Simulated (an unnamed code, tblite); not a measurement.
Series Ru(CO)4X2: vertical EA (eV) at several levels, gas phase, relaxed structures; the unnamed code, xTB through tblite. Core potentials for Ru, Sn in the def2 sets, no spin–orbit coupling. Raw xTB energies of ions are shifted by several eV. Singlets are spin-restricted. Sets without diffuse functions give affinities that are too small. Names give formal oxidation states. The structures are stationary points that may keep the symmetry of their start. Remarks come from the PBE and PBE0 runs and from stability tests at other levels; not every state was tested. A HOMO above zero means that the electron is unbound at that level and held by the basis, or that self-interaction error raises the level; the energy of removing that electron tells which. HOMO above LUMO (over both spins in singlets and doublets, within one spin in higher multiplets; at PBE or PBE0), or a gap under 0.15 eV within one spin, warns that the state may not be the lowest or that an electron is smeared out.

| species | state | geometry | GFN2-xTB | PBE-D4/def2-TZVP | r2SCAN-D4/def2-TZVP | PBE0-D4/def2-TZVP | remarks |
| --- | --- | --- | --- | --- | --- | --- | --- |
| cis-RuBr2(CO)4 (RuC4Br2O4) | singlet to doublet | PBE-D4/def2-SVP | 7.01 | 1.45 | 1.45 | 1.33 | HOMO above zero (-1 doublet) |
| trans-Ru(SiCl3)2(CO)4 (Si2RuC4Cl6O4) | singlet to doublet | r2SCAN-D4/def2-SVP | 6.77 | 1.29 | 1.25 | 1.06 | HOMO above zero (-1 doublet), gap within one spin near zero at PBE or PBE0 (-1 doublet) |
| trans-Ru(SnMe3)2(CO)4 (C10H18O4RuSn2) | singlet to doublet | PBE-D4/def2-SVP | 5.89 | 0.55 | 0.50 | 0.34 | HOMO above zero (-1 doublet), gap within one spin near zero at PBE or PBE0 (-1 doublet) |

Over the 3 species that have every level, the mean is 6.56 at GFN2-xTB, 1.10 at PBE-D4/def2-TZVP, 1.07 at r2SCAN-D4/def2-TZVP, 0.91 at PBE0-D4/def2-TZVP.

Time and hardware: AMD EPYC 7R13; r2SCAN-D4/def2-SVP relaxation in the unnamed code (17 atoms), 37 s on one NVIDIA H100 GPU, with 2 threads. The times give a sense of scale. The hosts and some GPUs were shared, so the times are rough. The unnamed code was a development build.
